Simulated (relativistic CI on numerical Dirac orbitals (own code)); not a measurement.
Line list: Electric-dipole lines, Ac LXXXVII

Method of calculation: Dirac-Coulomb-Breit CI, separate exchange-only KLI orbitals for each configuration, model QED, unscaled Slater integrals (own radial code, finite nucleus).

CI space (outside the closed core 1s2): 2s, 2p, 3s, 3p, 3d, 4s, 4p, 4d, 4f, 5s, 5p, 5d, 5f, 5g, 6s, 6p, 6d. Levels of other configurations are missing.

```tsv
λ vac (nm)	Lower	Upper	A (s⁻¹)	gf	Branching (%)
0.06221	2p ²P°3/2 [3]	4d ²D5/2 [14]	1.19e+15	4.14e-01	74.4
0.06727	2s ²S1/2 [1]	3p ²P°3/2 [6]	9.81e+14	2.66e-01	97.9
0.06823	2p ²P°1/2 [2]	3d ²D3/2 [7]	3.66e+15	1.02e+00	85.0
0.07139	2s ²S1/2 [1]	3p ²P°1/2 [5]	1.78e+15	2.73e-01	99.4
0.08327	2p ²P°3/2 [3]	3d ²D5/2 [8]	3.65e+15	2.27e+00	98.9
0.16146	3p ²P°3/2 [6]	5d ²D5/2 [21]	1.99e+14	4.66e-01	23.8
0.16170	3d ²D3/2 [7]	5f ²F°5/2 [20]	2.64e+14	6.21e-01	58.8
0.16708	3d ²D5/2 [8]	5f ²F°7/2 [23]	2.61e+14	8.73e-01	61.2
0.19761	3p ²P°1/2 [5]	4d ²D3/2 [12]	3.05e+14	7.13e-01	16.1
0.23273	3p ²P°3/2 [6]	4d ²D5/2 [14]	3.97e+14	1.94e+00	24.9
0.23323	3d ²D3/2 [7]	4f ²F°5/2 [13]	7.74e+14	3.79e+00	90.5
0.24329	3d ²D5/2 [8]	4f ²F°7/2 [15]	7.86e+14	5.58e+00	96.6
0.32380	2s ²S1/2 [1]	2p ²P°3/2 [3]	5.88e+13	3.70e-01	99.7
0.43382	4p ²P°1/2 [10]	5d ²D3/2 [19]	5.33e+13	6.01e-01	5.4
0.50115	4p ²P°3/2 [11]	5d ²D5/2 [21]	8.16e+13	1.84e+00	9.8
0.50216	4d ²D3/2 [12]	5f ²F°5/2 [20]	1.40e+14	3.18e+00	31.2
0.52086	4d ²D5/2 [14]	5f ²F°7/2 [23]	1.48e+14	4.82e+00	34.8
0.52086	4f ²F°5/2 [13]	5g ²G7/2 [22]	2.40e+14	7.81e+00	94.5
0.52954	4f ²F°7/2 [15]	5g ²G9/2 [24]	2.43e+14	1.02e+01	97.9
0.57068	4p ²P°3/2 [11]	5s ²S1/2 [16]	5.71e+13	5.57e-01	17.3
0.92332	5p ²P°3/2 [18]	6d ²D5/2 [29]	2.41e+13	1.84e+00	4.9
1.0599	5p ²P°3/2 [18]	6s ²S1/2 [25]	2.27e+13	7.66e-01	10.9
1.0930	3s ²S1/2 [4]	3p ²P°3/2 [6]	9.44e+12	6.77e-01	0.9
1.1529	3p ²P°1/2 [5]	3d ²D3/2 [7]	5.42e+12	4.32e-01	0.1
2.6267	4s ²S1/2 [9]	4p ²P°3/2 [11]	2.32e+12	9.60e-01	0.4
2.7607	4p ²P°1/2 [10]	4d ²D3/2 [12]	1.69e+12	7.74e-01	0.1
5.1949	5s ²S1/2 [16]	5p ²P°3/2 [18]	7.61e+11	1.23e+00	0.2
5.4505	5p ²P°1/2 [17]	5d ²D3/2 [19]	6.05e+11	1.08e+00	0.1
9.0681	6s ²S1/2 [25]	6p ²P°3/2 [27]	3.03e+11	1.50e+00	0.1
9.5049	6p ²P°1/2 [26]	6d ²D3/2 [28]	2.51e+11	1.36e+00	0.0
```

Terms are leading LS components. Brackets give the number of a level in order of energy, since labels repeat. The list gives strong lines, with weight on those to low levels, without lines whose two gauges differ by over a factor of 2.5. Levels whose partners in the same complex of configurations lie outside the list can be far off, and so can their lines. Rates are taken at the computed energies, electric ones in the length gauge.

At this charge energies of transitions that change n are usually good to better than 1 %, and those within a shell (Δn = 0) to a few per cent.

**Question.** From the table, what is the radiative lifetime of 4d ²D5/2?

**Answer.** The listed rates from this level add up to about 1.59e+15 s⁻¹, 99 % of its decay; with all channels τ = 6.26e-16 s.

Timing: the run behind this took 0.83 s on one thread (processor not recorded).
